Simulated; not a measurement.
A set of 12 reactions (ligand exchange), with CCSD(T)/CBS values in kJ/mol:

```tsv
reaction	ΔE
`FB[CH2][GaH][F]` + `C#CS` → `C#C[S][GaH][F]` + `CBF`	-72.9
`N[SiH](S)I` + CH₃OH → `CO[SiH](N)S` + HI	-14.2
`[OH][AlH][CH2][GaH2]` + H₂S → `[OH][AlH][SH]` + `[CH3][GaH2]`	-73.1
`[OH][Ge]([F])([F])[Cl]` + H₂Se → `[F][Ge]([F])([Cl])[SeH]` + H₂O	-22.9
`C=C(S)O[SiH3]` + `BN[SiH2][SiH3]` → `BN([SiH3])[SiH2][SiH3]` + `C=C(O)S`	38.4
`O[SiH2]S[SiH](F)F` + `O[SiH](O)O` → `O[SiH](O)O[SiH](F)F` + `O[SiH2]S`	-74.5
`CC1=CC(C)=[O+][B-](C)(Cl)O1` + HCl → `CC1=CC(C)=[O+][B-](Cl)(Cl)O1` + CH₄	-75.2
`[SH][GaH][BH][SeH]` + H–F → `[F][GaH][SH]` + `B[SeH]`	-86.6
`C[SiH](Cl)B[SiH3]` + H–F → `C[SiH](F)B[SiH3]` + HCl	-29.2
`FB[CH2][GaH][F]` + `O[SiH3]` → `FBO[SiH3]` + `[CH3][GaH][F]`	-121.3
`C=C[S][GeH3]` + HBr → `[GeH3][Br]` + `C=CS`	-33.3
`C=C(S)O[SiH3]` + `C[O][Al]([OH])[F]` → `C[O][Al]([F])[O][SiH3]` + `C=C(O)S`	-24.9
```

Calculated with an electronic-structure code (gas phase, PBE0-D4/def2-TZVP geometries, no zero-point term in ΔE). CCSD(T)/CBS is the MP2 limit (def2-TZVPP, def2-QZVPP) plus CCSD(T) − MP2 in def2-TZVPP, frozen cores. This one scheme is used for every species. DFT in def2-TZVPP. B3LYP here is the variant with VWN-RPA as its local correlation; programs differ in this. def2 core potentials past Kr. For Br, Ga, Ge, I, Se outer-core shells are correlated without core-valence functions, which leaves a few kJ/mol of doubt a bond. Scalar relativity is left out up to krypton. One conformer a species, not always the lowest. Close contacts that the SMILES don't draw, and that count in the energies: Ga···O 2.25 Å in `[OH][AlH][CH2][GaH2]`.

Problem. Give the mean, mean absolute and largest difference (level minus CCSD(T)/CBS, kJ/mol) for: r2SCAN-D4, PBE0-D4, B3LYP-D4, B2PLYP, PBE, PBE0, B3LYP, HF/def2-TZVPP, MP2/def2-TZVPP, CCSD/def2-TZVPP, SCS-MP2/def2-QZVPP, HF/CBS(def2), MP2/CBS(def2), CCSD/CBS(def2). (Best estimate.)

Solution. The calculation gave: 
```json
{"level": "r2SCAN-D4", "mean": "-2.3", "mean absolute": "3.8", "largest": "-13.0"}
{"level": "PBE0-D4", "mean": "0.8", "mean absolute": "3.8", "largest": "10.6"}
{"level": "B3LYP-D4", "mean": "-3.5", "mean absolute": "4.5", "largest": "-11.2"}
{"level": "B2PLYP", "mean": "-4.6", "mean absolute": "6.8", "largest": "-18.9"}
{"level": "PBE", "mean": "0.5", "mean absolute": "4.7", "largest": "15.9"}
{"level": "PBE0", "mean": "-0.6", "mean absolute": "3.9", "largest": "9.6"}
{"level": "B3LYP", "mean": "-6.2", "mean absolute": "8.6", "largest": "-21.3"}
{"level": "HF/def2-TZVPP", "mean": "-12.6", "mean absolute": "18.4", "largest": "-39.5"}
{"level": "MP2/def2-TZVPP", "mean": "-0.1", "mean absolute": "2.3", "largest": "-7.4"}
{"level": "CCSD/def2-TZVPP", "mean": "-2.5", "mean absolute": "5.2", "largest": "-12.5"}
{"level": "SCS-MP2/def2-QZVPP", "mean": "-2.4", "mean absolute": "4.0", "largest": "-13.8"}
{"level": "HF/CBS(def2)", "mean": "-13.6", "mean absolute": "19.4", "largest": "-42.4"}
{"level": "MP2/CBS(def2)", "mean": "0.8", "mean absolute": "3.5", "largest": "9.3"}
{"level": "CCSD/CBS(def2)", "mean": "-1.6", "mean absolute": "2.3", "largest": "-4.4"}
```

The largest T1 diagnostic in the set is 0.016, for `CC1=CC(C)=[O+][B-](C)(Cl)O1` (customary mark 0.02).

CCSD(T)/CBS is a level of theory with its own doubt, and the functionals carry their triple-zeta basis error, so these figures describe this set and don't rank the functionals.

Wall times of runs on species here (2 to 20 atoms): PBE0-D4/def2-TZVPP single point (43 runs), 0.15 to 12 s each on 2 to 5 threads, plus one NVIDIA H100 GPU for 4 of the runs; B3LYP-D4/def2-TZVPP single point (43 runs), 0.25 to 13 s each on 2 to 5 threads, plus one NVIDIA H100 GPU for 4 of the runs; CCSD(T)/def2-QZVPP single point (16 runs), 0.75 s to 5.6 min each on 2 to 4 threads, plus one NVIDIA H100 GPU for 4 of the runs; MP2/def2-QZVPP single point (27 runs), 3.4 to 53 s each on 2 to 5 threads, plus one NVIDIA H100 GPU for 3 of the runs; CCSD(T)/def2-TZVPP single point (43 runs), 0.25 s to 19 min each on 2 to 5 threads, plus one NVIDIA H100 GPU for 6 of the runs; PBE0-D4/def2-TZVP vibrational analysis (39 runs), 0.8 s to 5.3 min each on 2 to 4 threads, plus one NVIDIA H100 GPU for one of the runs. They ran on various AMD EPYC, Arm Neoverse and Intel Xeon processors (where recorded). Some hosts and some GPUs were shared, and the program was a development build.
